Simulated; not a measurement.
Basis-set series for `CC[N](C)[Ti]([Cl])([Cl])[N](C)CC`. The species carries charge 0 and has multiplicity 1. The structure was optimised at the PBE0-D4/def2-TZVP level. It is one conformer, not always the lowest.

```tsv
functional	basis	functions	energy (Eh)	HOMO (eV)	LUMO (eV)
PBE0-D4	def2-TZVPP	620	-2117.10316	-6.92	-1.88
PBE0-D4	def2-QZVPP	1169	-2117.16575	-6.94	-1.90
ωB97M-V	def2-TZVPP	620	-2117.71414	-9.17	0.22
ωB97M-V	def2-QZVPP	1169	-2117.77393	-9.19	0.19
```

**Question.** Give the rows for def2-SVP. (An estimate is asked.)

**Answer.** The program gave:
```json
{"functional": "PBE0-D4", "basis": "def2-SVP", "functions": "259", "energy (Eh)": "-2116.29987", "HOMO (eV)": "-6.84", "LUMO (eV)": "-1.85"}
{"functional": "ωB97M-V", "basis": "def2-SVP", "functions": "259", "energy (Eh)": "-2116.89420", "HOMO (eV)": "-9.07", "LUMO (eV)": "0.30"}
```

Positive LUMOs are unbound and depend on the basis. Scalar relativity is left out up to krypton.

Wall times of runs on this molecule (27 atoms): PBE0-D4/def2-TZVPP single point, 2.5 s; PBE0-D4/def2-TZVP relaxation, 44 s. They ran on one NVIDIA H100 GPU, with 11 threads of AMD EPYC 7R13. The hosts were shared with other jobs. The program was a development build.
